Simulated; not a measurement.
`C[O][Mo](=[O])(=[O])[O]C`. The species carries charge 0 and has multiplicity 1. Mo: def2 effective core potential. The structure was optimised at the PBE0-D4/def2-TZVP level. It is one conformer, not always the lowest.

```xyz
13

C     2.321   -0.561   -1.312
O     1.317    0.239   -0.736
Mo    0.323    0.166    0.826
O     0.341    1.672    1.574
O     0.999   -0.983    1.852
O    -1.430   -0.297    0.446
C    -2.660    0.387    0.445
H     1.930   -1.035   -2.217
H     3.168    0.074   -1.583
H     2.659   -1.336   -0.618
H    -3.384   -0.185    1.031
H    -3.024    0.472   -0.583
H    -2.559    1.388    0.874
```

(1) What is the dipole moment at r2SCAN/def2-TZVPP? (An estimate is asked.)

(2) And with PBE, B3LYP, ωB97M-V? (Best estimate.)

(3) Give the Mulliken charges with r2SCAN, ωB97M-V, PBE in def2-TZVPP. (An estimate is asked.)

Results:

(1) The calculation gave: 3.40 D, with components (-1.22, -0.63, -3.11) D in this frame, pointing from negative to positive charge.

(2) The calculation gave: PBE 3.32 D, B3LYP 3.40 D, ωB97M-V 3.31 D.

(3) The program gave:
```json
{"atom": "C1", "r2SCAN": "0.04", "ωB97M-V": "-0.14", "PBE": "-0.11"}
{"atom": "O2", "r2SCAN": "-0.51", "ωB97M-V": "-0.50", "PBE": "-0.44"}
{"atom": "Mo3", "r2SCAN": "1.58", "ωB97M-V": "1.56", "PBE": "1.40"}
{"atom": "O4", "r2SCAN": "-0.54", "ωB97M-V": "-0.52", "PBE": "-0.48"}
{"atom": "O5", "r2SCAN": "-0.54", "ωB97M-V": "-0.52", "PBE": "-0.48"}
{"atom": "O6", "r2SCAN": "-0.51", "ωB97M-V": "-0.50", "PBE": "-0.44"}
{"atom": "C7", "r2SCAN": "0.04", "ωB97M-V": "-0.14", "PBE": "-0.11"}
{"atom": "H8", "r2SCAN": "0.07", "ωB97M-V": "0.13", "PBE": "0.11"}
{"atom": "H9", "r2SCAN": "0.07", "ωB97M-V": "0.13", "PBE": "0.11"}
{"atom": "H10", "r2SCAN": "0.08", "ωB97M-V": "0.13", "PBE": "0.11"}
{"atom": "H11", "r2SCAN": "0.07", "ωB97M-V": "0.13", "PBE": "0.11"}
{"atom": "H12", "r2SCAN": "0.07", "ωB97M-V": "0.13", "PBE": "0.11"}
{"atom": "H13", "r2SCAN": "0.08", "ωB97M-V": "0.13", "PBE": "0.11"}
```

B3LYP here is the variant with VWN-RPA as its local correlation; programs differ in this.

Wall-clock times of runs on this molecule (13 atoms): PBE0-D4/def2-TZVPP single point, 9.5 s; B97M-V/def2-TZVPP single point, 11 s; wB97M-V/def2-TZVPP single point, 14 s; PBE0-D4/def2-TZVP relaxation, 33 s; PBE0-D4/def2-TZVP vibrational analysis, 2.2 min. They ran on one NVIDIA H100 GPU, with 2 threads of AMD EPYC 7R13. The hosts and some GPUs were shared with other jobs. The program was a development build.
